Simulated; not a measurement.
Reactions of `C[CH](F)[GaH2]`.

Calculated with an electronic-structure code (gas phase, PBE0-D4/def2-TZVP geometries, no zero-point term in ΔE). CBS: MP2 limit from def2 TZ/QZ plus the TZ coupled-cluster correction, frozen cores. This one scheme is used for every species. For Ga outer-core shells are correlated without core-valence functions, which leaves a few kJ/mol of doubt a bond. Scalar relativity is left out up to krypton. Each species was taken in one conformer, which may not be the lowest. Close contacts that the SMILES don't draw, and that count in the energies: Ga···N 2.54 Å in `C[CH](N)[GaH2]`; Ga···S 2.69 Å in `C=C(S)[CH2][GaH2]`.

(1) Order these by ΔE at CCSD(T)/CBS, lowest first. (Estimate.)
A. `C[CH](F)[GaH2]` + H–F → `F[CH](F)[GaH2]` + CH₄
B. `C[CH](F)[GaH2]` + NH₃ → `C[CH](N)[GaH2]` + H–F
C. `C[CH](F)[GaH2]` + `C=C(S)CF` → `C=C(S)[CH2][GaH2]` + `CC(F)F`
D. `C[CH](F)[GaH2]` + `[NH2][Ga]([F])[F]` → `[F][Ga]([F])[NH][GaH2]` + `CCF`

Largest T1 diagnostic: 0.014, for `[F][Ga]([F])[NH][GaH2]`.

Results:

(1) D (-104.7 kJ/mol), C (-93.8 kJ/mol), B (-14.7 kJ/mol), A (+28.0 kJ/mol).

Wall times of runs on species here: PBE0-D4/def2-TZVP vibrational analysis (10 runs), 1.2 s to 2.3 min each. They ran on 2 to 4 threads of various AMD EPYC and Arm Neoverse processors (where recorded), plus one NVIDIA H100 GPU for one of the runs. Some shared hosts and GPUs; development build.
